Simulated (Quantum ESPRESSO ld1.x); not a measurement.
The run below uses ld1.x (Quantum ESPRESSO 7.5).

```
 &input
    zed=90.0,
    iswitch=1,
    rel=2,
    dft='PBE',
    config='[Rn] 6d2 7s1.2',
    rel_dist='average',
    verbosity='high',
    lsmall=.true.,
    prefix='ld1',
    max_out_wfc=37,
    file_charge='ld1.rho',
 /
```

Command: `OMP_NUM_THREADS=1 ld1.x < ld1.in > ld1.out`

It prints (banner and zero overlaps left out):

```
     Program LD1 v.7.5 starts

     --------------------------- All-electron run ----------------------------

     dirac relativistic calculation

     atomic number is 90.00
     dft =PBE   lsd =0 sic =0 latt =0  beta=0.20 tr2=1.0E-14
     Exchange-correlation= PBE
                           (   1   4   3   4   0   0   0)
     mesh =2139 r(mesh) =  99.90206 a.u. xmin = -8.00 dx = 0.00800
     1 Ry =  13.60569312 eV, c = 137.03599908

     n l j   nl                  e(Ry)          e(Ha)          e(eV)
     Spin orbit split results
     1 0 0.5 1S 1( 2.00)   -8071.743402037   -4035.871701019-109821.6636957
     2 0 0.5 2S 1( 2.00)   -1495.338211401    -747.669105701 -20345.1128194
     2 1 0.5 2P 1( 2.00)   -1440.523809533    -720.261904766 -19599.3248889
     2 1 1.5 2P 1( 4.00)   -1188.063898913    -594.031949457 -16164.4328191
     3 0 0.5 3S 1( 2.00)    -374.936309167    -187.468154584  -5101.2683632
     3 1 0.5 3P 1( 2.00)    -350.122332615    -175.061166307  -4763.6570131
     3 1 1.5 3P 1( 4.00)    -292.295984597    -146.147992298  -3976.8894675
     4 0 0.5 4S 1( 2.00)     -94.506286673     -47.253143336  -1285.8235347
     4 1 0.5 4P 1( 2.00)     -83.419714457     -41.709857228  -1134.9830353
     4 1 1.5 4P 1( 4.00)     -68.516950166     -34.258475083   -932.2205977
     3 2 1.5 3D 1( 4.00)    -252.837272737    -126.418636369  -3440.0263429
     3 2 2.5 3D 1( 6.00)    -240.979090469    -120.489545234  -3278.6875540
     5 0 0.5 5S 1( 2.00)     -21.069039721     -10.534519861   -286.6588888
     5 1 0.5 5P 1( 2.00)     -16.855173955      -8.427586977   -229.3263244
     5 1 1.5 5P 1( 4.00)     -13.442282735      -6.721141368   -182.8915738
     4 2 1.5 4D 1( 4.00)     -50.810211267     -25.405105633   -691.3081420
     4 2 2.5 4D 1( 6.00)     -48.055625086     -24.027812543   -653.8300878
     6 0 0.5 6S 1( 2.00)      -3.701000626      -1.850500313    -50.3546788
     5 2 1.5 5D 1( 4.00)      -7.291500771      -3.645750385    -99.2059219
     5 2 2.5 5D 1( 6.00)      -6.789315078      -3.394657539    -92.3733375
     4 3 2.5 4F 1( 6.00)     -24.833616995     -12.416808498   -337.8785720
     4 3 3.5 4F 1( 8.00)     -24.131416000     -12.065708000   -328.3246407
     6 1 0.5 6P 1( 2.00)      -2.488728466      -1.244364233    -33.8608758
     6 1 1.5 6P 1( 4.00)      -1.912634131      -0.956317066    -26.0227130
     6 2 1.5 6D 1( 0.80)      -0.574385534      -0.287192767     -7.8149133
     6 2 2.5 6D 1( 1.20)      -0.531894184      -0.265947092     -7.2367890
     7 0 0.5 7S 1( 1.20)      -0.617703737      -0.308851868     -8.4042875
     Averaged results
     1 0     1S 1( 2.00)   -8071.743402037   -4035.871701019-109821.6636957
     2 0     2S 1( 2.00)   -1495.338211401    -747.669105701 -20345.1128194
     2 1     2P 1( 6.00)   -1272.217202453    -636.108601227 -17309.3968424
     3 0     3S 1( 2.00)    -374.936309167    -187.468154584  -5101.2683632
     3 1     3P 1( 6.00)    -311.571433936    -155.785716968  -4239.1453160
     4 0     4S 1( 2.00)     -94.506286673     -47.253143336  -1285.8235347
     4 1     4P 1( 6.00)     -73.484538263     -36.742269131   -999.8080769
     3 2     3D 1(10.00)    -245.722363376    -122.861181688  -3343.2230696
     5 0     5S 1( 2.00)     -21.069039721     -10.534519861   -286.6588888
     5 1     5P 1( 6.00)     -14.579913142      -7.289956571   -198.3698240
     4 2     4D 1(10.00)     -49.157459558     -24.578729779   -668.8213095
     6 0     6S 1( 2.00)      -3.701000626      -1.850500313    -50.3546788
     5 2     5D 1(10.00)      -6.990189355      -3.495094678    -95.1063712
     4 3     4F 1(14.00)     -24.432359284     -12.216179642   -332.4191827
     6 1     6P 1( 6.00)      -2.104665576      -1.052332788    -28.6354340
     6 2     6D 1( 2.00)      -0.548890724      -0.274445362     -7.4680387
     7 0     7S 1( 1.20)      -0.617703737      -0.308851868     -8.4042875

     final scf error:  8.2E-15 reached in  42 iterations

     Etot =  -53072.676777 Ry,  -26536.338389 Ha, -722090.553446 eV

     Ekin =   64378.454321 Ry,   32189.227161 Ha,  875913.493231 eV
     Encl = -136359.973578 Ry,  -68179.986789 Ha,-1855271.954768 eV
     Eh   =   19827.679115 Ry,    9913.839557 Ha,  269769.317375 eV
     Exc  =    -918.836635 Ry,    -459.418317 Ha,  -12501.409283 eV

     normalization and overlap integrals

     s(1S/1S) =  1.000000  <r> =   0.0141  <r2> =    0.0003  r(max) =   0.0085
     LC norm =  0.87872616 + SC norm =  0.12127384 =  1.00000000
     s(2S/2S) =  1.000000  <r> =   0.0584  <r2> =    0.0041  r(max) =   0.0500
     LC norm =  0.97155548 + SC norm =  0.02844452 =  1.00000000
     s(2P/2P) =  1.000000  <r> =   0.0475  <r2> =    0.0028  r(max) =   0.0366
     LC norm =  0.97145436 + SC norm =  0.02854564 =  1.00000000
     s(2P/2P) =  1.000000  <r> =   0.0574  <r2> =    0.0040  r(max) =   0.0447
     LC norm =  0.97566505 + SC norm =  0.02433495 =  1.00000000
     s(3S/3S) =  1.000000  <r> =   0.1520  <r2> =    0.0266  r(max) =   0.1414
     LC norm =  0.99027331 + SC norm =  0.00972669 =  1.00000000
     s(3P/3P) =  1.000000  <r> =   0.1430  <r2> =    0.0240  r(max) =   0.1316
     LC norm =  0.99032748 + SC norm =  0.00967252 =  1.00000000
     s(3P/3P) =  1.000000  <r> =   0.1610  <r2> =    0.0301  r(max) =   0.1484
     LC norm =  0.99156238 + SC norm =  0.00843762 =  1.00000000
     s(4S/4S) =  1.000000  <r> =   0.3314  <r2> =    0.1241  r(max) =   0.3148
     LC norm =  0.99650645 + SC norm =  0.00349355 =  1.00000000
     s(4P/4P) =  1.000000  <r> =   0.3303  <r2> =    0.1243  r(max) =   0.3123
     LC norm =  0.99660922 + SC norm =  0.00339078 =  1.00000000
     s(4P/4P) =  1.000000  <r> =   0.3663  <r2> =    0.1525  r(max) =   0.3465
     LC norm =  0.99708460 + SC norm =  0.00291540 =  1.00000000
     s(3D/3D) =  1.000000  <r> =   0.1390  <r2> =    0.0227  r(max) =   0.1149
     LC norm =  0.99167155 + SC norm =  0.00832845 =  1.00000000
     s(3D/3D) =  1.000000  <r> =   0.1443  <r2> =    0.0243  r(max) =   0.1186
     LC norm =  0.99198478 + SC norm =  0.00801522 =  1.00000000
     s(5S/5S) =  1.000000  <r> =   0.6980  <r2> =    0.5446  r(max) =   0.6625
     LC norm =  0.99890934 + SC norm =  0.00109066 =  1.00000000
     s(5P/5P) =  1.000000  <r> =   0.7288  <r2> =    0.5964  r(max) =   0.6840
     LC norm =  0.99900178 + SC norm =  0.00099822 =  1.00000000
     s(5P/5P) =  1.000000  <r> =   0.8078  <r2> =    0.7322  r(max) =   0.7529
     LC norm =  0.99915923 + SC norm =  0.00084077 =  1.00000000
     s(4D/4D) =  1.000000  <r> =   0.3643  <r2> =    0.1530  r(max) =   0.3329
     LC norm =  0.99729298 + SC norm =  0.00270702 =  1.00000000
     s(4D/4D) =  1.000000  <r> =   0.3753  <r2> =    0.1621  r(max) =   0.3438
     LC norm =  0.99740970 + SC norm =  0.00259030 =  1.00000000
     s(6S/6S) =  1.000000  <r> =   1.5375  <r2> =    2.6385  r(max) =   1.4165
     LC norm =  0.99973253 + SC norm =  0.00026747 =  1.00000000
     s(5D/5D) =  1.000000  <r> =   0.9136  <r2> =    0.9480  r(max) =   0.8222
     LC norm =  0.99934426 + SC norm =  0.00065574 =  1.00000000
     s(5D/5D) =  1.000000  <r> =   0.9419  <r2> =    1.0077  r(max) =   0.8421
     LC norm =  0.99937837 + SC norm =  0.00062163 =  1.00000000
     s(4F/4F) =  1.000000  <r> =   0.3676  <r2> =    0.1589  r(max) =   0.2953
     LC norm =  0.99775358 + SC norm =  0.00224642 =  1.00000000
     s(4F/4F) =  1.000000  <r> =   0.3732  <r2> =    0.1635  r(max) =   0.2977
     LC norm =  0.99780126 + SC norm =  0.00219874 =  1.00000000
     s(6P/6P) =  1.000000  <r> =   1.7189  <r2> =    3.3163  r(max) =   1.5468
     LC norm =  0.99978643 + SC norm =  0.00021357 =  1.00000000
     s(6P/6P) =  1.000000  <r> =   1.9415  <r2> =    4.2351  r(max) =   1.7301
     LC norm =  0.99983149 + SC norm =  0.00016851 =  1.00000000
     s(6D/6D) =  1.000000  <r> =   2.8925  <r2> =    9.6877  r(max) =   2.3448
     LC norm =  0.99992496 + SC norm =  0.00007504 =  1.00000000
     s(6D/6D) =  1.000000  <r> =   3.0230  <r2> =   10.5889  r(max) =   2.4405
     LC norm =  0.99993146 + SC norm =  0.00006854 =  1.00000000
     s(7S/7S) =  1.000000  <r> =   3.8429  <r2> =   16.5255  r(max) =   3.4150
     LC norm =  0.99995627 + SC norm =  0.00004373 =  1.00000000

     LC charge = 88.49358516 + SC charge =  0.70641484 = 89.20000000

     ------------------------ End of All-electron run ------------------------
```

Run on one thread of a shared host, so times are rough (Intel(R) Xeon(R) Processor @ 2.60GHz): 0.94 s of CPU time, 0.97 s wall, 42 iterations on 2139 mesh points.
